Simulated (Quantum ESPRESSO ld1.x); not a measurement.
Species: U LIII. Configuration: [Kr] 4d4 (the NIST ground configuration). Method: scalar-relativistic Kohn-Sham, LDA (Slater exchange, Perdew-Zunger correlation), spin-polarised, spherical densities, point nucleus; open shells are filled with parallel spins first; computed with ld1.x of Quantum ESPRESSO 7.5.

Unscreened Slater integrals over Kohn-Sham orbitals (cm^-1). They are taken over the spin-up orbitals.

| integral | value |
|---|---|
| F0(4d,4d) | 639970 |
| F2(4d,4d) | 324980 |
| F4(4d,4d) | 221730 |
| F0(4d,4p) | 636410 |
| F2(4d,4p) | 324360 |
| G1(4d,4p) | 401320 |
| G3(4d,4p) | 257900 |
| F0(4d,4s) | 651420 |
| G2(4d,4s) | 323710 |
| F0(4d,3d) | 817360 |
| F2(4d,3d) | 247590 |
| F4(4d,3d) | 125600 |
| G0(4d,3d) | 77860 |
| G2(4d,3d) | 100760 |
| G4(4d,3d) | 79879 |
| F0(4p,4p) | 634980 |
| F2(4p,4p) | 329070 |
| F0(4p,4s) | 649360 |
| G1(4p,4s) | 434230 |
| F0(4p,3d) | 803640 |
| F2(4p,3d) | 234210 |
| G1(4p,3d) | 75468 |
| G3(4p,3d) | 76797 |
| F0(4s,4s) | 665530 |
| F0(4s,3d) | 831320 |
| G2(4s,3d) | 81603 |
| F0(3d,3d) | 1461000 |
| F2(3d,3d) | 748590 |
| F4(3d,3d) | 482630 |

Derived for the open shells (J is the average intra-shell exchange parameter used in DFT+U). 4d: Racah B = F2/49 - 5 F4/441 = 4118 cm^-1, C = 35 F4/441 = 17600 cm^-1, C/B = 4.27, F4/F2 = 0.682, J = (F2 + F4)/14 = 39050 cm^-1.

Cost: the calculation behind this took 0.79 s of wall time on one thread (processor not recorded).
